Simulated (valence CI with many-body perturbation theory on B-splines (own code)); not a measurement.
**Mc110+: electric-dipole lines**

Method: configuration interaction combined with many-body perturbation theory (CI+MBPT): three valence electrons over a frozen Dirac-Fock core [He], a basis of 11 s, 11 p, 10 d, 8 f, 5 g, 2 h functions for each j, with the one-electron correlation potential Σ1, the two-electron term Σ2, the three-electron term Σ3, Breit, model QED; selected CI, second order for the rest, scaled by the run's own slope (own B-spline code, finite nucleus).

The last digits are not significant, and no measured levels were compared; by estimate large intervals hold to a few tenths of a per cent, small ones and those within an open d or f shell to about a per cent. The start configuration was taken from a lighter ion of the sequence.

Lines 101 to 150 of 600 in falling wavelength, among levels below 428640 × 10³ cm⁻¹, chosen from the strongest by gf and those to the six lowest levels. Wavelengths and rates use the calculated energies. Electric multipoles are in the length gauge with retardation, E1 and E2 with the static RPA response of the core. Weak lines are less certain than strong ones. Lines between different terms over intervals too small for the method are left out, as are lines whose strength nearly cancels. The highest levels of a list are the least certain.

Levels are named by their leading jj configuration (3d3/2^4 stands for four electrons in 3d with j = 3/2), which in mixed levels can hold well under half, so a name can repeat and another be missing. Letters in brackets count levels of one name in rising energy.

```tsv
λ vac (nm)	Upper	Lower	A (s⁻¹)	S (a.u.)
0.7463	(2p1/2^2 4p3/2) J=3/2	(2p1/2^2 4s) J=1/2	5.04e+13	4.14e-02
0.7438	(2s 2p1/2 4p3/2) J=3/2 [a]	(2s 2p1/2 4s) J=1/2 [a]	4.93e+13	4.01e-02
0.7430	(2s 2p1/2 4d3/2) J=3/2 [b]	(2s 2p1/2 4p1/2) J=3/2	2.06e+13	1.67e-02
0.7429	(2s^2 4p3/2) J=3/2	(2s^2 4s) J=1/2	5.16e+13	4.17e-02
0.7427	(2s 2p1/2 4p3/2) J=5/2	(2s 2p1/2 4s) J=3/2	5.15e+13	6.25e-02
0.7418	(2s 2p1/2 4p3/2) J=3/2 [b]	(2s 2p1/2 4s) J=3/2	2.30e+13	1.85e-02
0.7269	(2s 2p1/2 6p3/2) J=1/2	(2p1/2^2 5p3/2) J=3/2	2.38e+13	9.03e-03
0.7251	(2s 2p1/2 6p1/2) J=3/2	(2s 2p1/2 5d3/2) J=3/2 [b]	1.26e+13	9.47e-03
0.7238	(2s 2p1/2 6p1/2) J=3/2	(2s 2p1/2 5d3/2) J=5/2	4.25e+13	3.18e-02
0.7235	(2s^2 6p1/2) J=1/2	(2s^2 5d3/2) J=3/2	5.65e+13	2.11e-02
0.7235	(2s 2p1/2 6p1/2) J=1/2 [a]	(2s 2p1/2 5d3/2) J=3/2 [a]	5.64e+13	2.11e-02
0.7231	(2s 2p1/2 6s) J=3/2	(2s 2p1/2 5p3/2) J=3/2 [b]	1.90e+13	1.42e-02
0.7228	(2s 2p1/2 6s) J=3/2	(2s 2p1/2 5p3/2) J=5/2	6.43e+13	4.79e-02
0.7226	(2s 2p1/2 6p1/2) J=1/2 [b]	(2s 2p1/2 5d3/2) J=1/2	2.48e+13	9.25e-03
0.7224	(2p1/2^2 6p1/2) J=1/2	(2p1/2^2 5d3/2) J=3/2	4.31e+13	1.61e-02
0.7223	(2s 2p1/2 6s) J=1/2 [a]	(2s 2p1/2 5p3/2) J=3/2 [a]	8.57e+13	3.19e-02
0.7220	(2s 2p1/2 6p1/2) J=1/2 [b]	(2s 2p1/2 5d3/2) J=3/2 [b]	3.15e+13	1.17e-02
0.7219	(2s^2 6s) J=1/2	(2s^2 5p3/2) J=3/2	8.60e+13	3.20e-02
0.7213	(2s 2p1/2 6s) J=1/2 [b]	(2s 2p1/2 5p3/2) J=1/2	3.79e+13	1.40e-02
0.7211	(2s 2p1/2 6s) J=1/2 [b]	(2s 2p1/2 5p3/2) J=3/2 [b]	4.78e+13	1.77e-02
0.7210	(2p1/2^2 6s) J=1/2	(2p1/2^2 5p3/2) J=3/2	6.20e+13	2.30e-02
0.6196	(2s 2p1/2 6p3/2) J=3/2 [b]	(2s 2p1/2 5d5/2) J=5/2 [b]	1.93e+13	9.08e-03
0.6195	(2s 2p1/2 6p3/2) J=3/2 [a]	(2s 2p1/2 5d5/2) J=5/2 [a]	2.29e+13	1.07e-02
0.6194	(2s^2 6p3/2) J=3/2	(2s^2 5d5/2) J=5/2	2.29e+13	1.08e-02
0.6192	(2s 2p1/2 6p3/2) J=5/2	(2s 2p1/2 5d5/2) J=7/2	2.03e+13	1.43e-02
0.6188	(2s 2p1/2 6d3/2) J=3/2 [a]	(2s 2p1/2 5f5/2) J=5/2 [a]	1.10e+13	5.13e-03
0.6187	(2s^2 6d3/2) J=3/2	(2s^2 5f5/2) J=5/2	1.10e+13	5.16e-03
0.6187	(2s 2p1/2 6d3/2) J=5/2	(2s 2p1/2 5f5/2) J=7/2	9.83e+12	6.89e-03
0.6124	(2s^2 6d5/2) J=5/2	(2s^2 5f7/2) J=7/2	7.92e+12	5.39e-03
0.6121	(2s 2p1/2 6d5/2) J=5/2 [a]	(2s 2p1/2 5f7/2) J=7/2 [a]	7.88e+12	5.35e-03
0.6121	(2s 2p1/2 6d5/2) J=5/2 [b]	(2s 2p1/2 5f7/2) J=7/2 [b]	7.22e+12	4.90e-03
0.6120	(2s 2p1/2 6d5/2) J=7/2	(2s 2p1/2 5f7/2) J=9/2	7.41e+12	6.71e-03
0.6034	(2s^2 6h9/2) J=9/2	(2s^2 5g9/2) J=9/2	5.44e+12	5.90e-03
0.5984	(2s^2 6h11/2) J=11/2	(2s^2 5g9/2) J=9/2	2.49e+14	3.16e-01
0.5976	(2s^2 6g7/2) J=7/2	(2s^2 5f7/2) J=7/2	6.04e+12	5.09e-03
0.5903	(2s^2 6h9/2) J=9/2	(2s^2 5g7/2) J=7/2	2.49e+14	2.53e-01
0.5901	(2s^2 6g9/2) J=9/2	(2s^2 5f7/2) J=7/2	1.68e+14	1.71e-01
0.5870	(2s 2p1/2 6f5/2) J=5/2	(2s 2p1/2 5d5/2) J=5/2 [a]	7.62e+12	4.56e-03
0.5864	(2s^2 6f5/2) J=5/2	(2s^2 5d5/2) J=5/2	7.63e+12	4.56e-03
0.5758	(2s^2 6g7/2) J=7/2	(2s^2 5f5/2) J=5/2	1.65e+14	1.24e-01
0.5740	(2s^2 6f7/2) J=7/2	(2s^2 5d5/2) J=5/2	1.08e+14	8.04e-02
0.5648	(2s 2p1/2 6d3/2) J=5/2	(2s 2p1/2 5p3/2) J=5/2	1.09e+13	5.82e-03
0.5647	(2s 2p1/2 6d3/2) J=3/2 [a]	(2s 2p1/2 5p3/2) J=3/2 [a]	1.26e+13	4.47e-03
0.5639	(2s^2 6d3/2) J=3/2	(2s^2 5p3/2) J=3/2	1.26e+13	4.48e-03
0.5424	(2s 2p1/2 6f5/2) J=5/2	(2s 2p1/2 5d3/2) J=3/2 [a]	9.71e+13	4.59e-02
0.5423	(2s^2 6f5/2) J=5/2	(2s^2 5d3/2) J=3/2	9.79e+13	4.62e-02
0.5401	(2s 2p1/2 6d5/2) J=7/2	(2s 2p1/2 5p3/2) J=5/2	5.92e+13	3.68e-02
0.5401	(2s 2p1/2 6d5/2) J=5/2 [b]	(2s 2p1/2 5p3/2) J=3/2 [b]	4.99e+13	2.33e-02
0.5400	(2s 2p1/2 6d5/2) J=5/2 [a]	(2s 2p1/2 5p3/2) J=3/2 [a]	5.91e+13	2.76e-02
0.5399	(2s 2p1/2 6d5/2) J=5/2 [b]	(2s 2p1/2 5p3/2) J=5/2	9.22e+12	4.30e-03
```

Timing: the calculation behind this needed 1.8 min (wall time) on one thread of AMD EPYC 7R43 (Zen 3). The host was shared with other jobs.
